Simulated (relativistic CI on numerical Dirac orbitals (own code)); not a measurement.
# Hs60+: sensitivity of the levels to the model

Base calculation: Dirac-Coulomb-Breit CI, orbitals from a KLI potential per configuration, model QED, unscaled Slater integrals.

Configurations in the expansion (outside the closed core [Ar] 3d10): 4s2 4p6 4d10 4f2, 4s2 4p6 4d9 4f3, 4s2 4p5 4d10 4f3, 4s2 4p6 4d10 4f 5s, 4s2 4p6 4d10 4f 5p, 4s2 4p6 4d10 5s2, 4s 4p6 4d10 4f3, 4s2 4p6 4d9 4f2 5s, 4s2 4p6 4d10 5s 5p, 4s2 4p6 4d10 4f 5d, 4s2 4p6 4d9 4f 5s2, 4s2 4p6 4d9 4f2 5p, 4s2 4p6 4d10 5s 5d, 4s2 4p6 4d10 5p2, 4s2 4p6 4d10 4f 5f, 4p6 4d10 4f4. Levels of other configurations are missing.

Variants: (1) valence Slater integrals scaled by 0.9; (2) Breit term removed; (3) only the first configuration. Shifts of the energy above 4s2 4p6 4d10 4f2 3H_4, in eV, for the lowest level and the first level of each name with at least 55 % of one term (blank where a level changes its place among those of its configuration and J or its character, or is not in the variant):

| Level | Base | Δ(1) | Δ(2) | Δ(3) |
| --- | --- | --- | --- | --- |
| 4s2 4p6 4d10 4f2 3H_4 | 0.000 | 0.000 | 0.000 | 0.000 |
| 4s2 4p6 4d10 4f2 3F_2 | 6.316 | -0.537 | -0.362 | +0.248 |
| 4s2 4p6 4d10 4f2 3P_0 | 22.930 | -2.069 | -0.788 | +0.456 |
| 4s2 4p6 4d10 4f2 3H_5 | 36.667 | +0.084 | +1.157 | +0.002 |
| 4s2 4p6 4d10 4f2 3F_3 | 40.304 | -0.229 | +0.775 | +0.148 |
| 4s2 4p6 4d10 4f2 1I_6 | 47.729 | -0.949 | +1.628 | +0.198 |
| 4s2 4p6 4d10 4f2 3P_1 | 52.934 | -1.411 | +0.271 | +0.508 |
| 4s2 4p6 4d10 4f2 3H_6 | 77.150 | -0.306 | +2.349 | +0.078 |
| 4s2 4p6 4d10 4f2 3F_4 | 78.061 | -0.259 | +2.000 | +0.074 |
| 4s2 4p6 4d10 4f2 1S_0 | 103.905 | -2.850 | +1.053 | +0.340 |
| 4s2 4p6 4d9 4f3 5G°_2 | 374.866 | +1.835 | +0.883 |  |

At this charge energies of transitions that change n are usually good to better than 1 %, and those within a shell (Δn = 0) to a few per cent.

Ionisation energy from the two ground configurations alone: base 3779.38 eV; Breit term removed 3781.09 eV.

LS names give the leading component of a level, which can be under half, so a name can repeat, a term be missing and a line seem to break the LS rules.

Run times: 4 timed runs behind this took 0.13 to 2.9 s of wall time each, on one thread (processor not recorded).
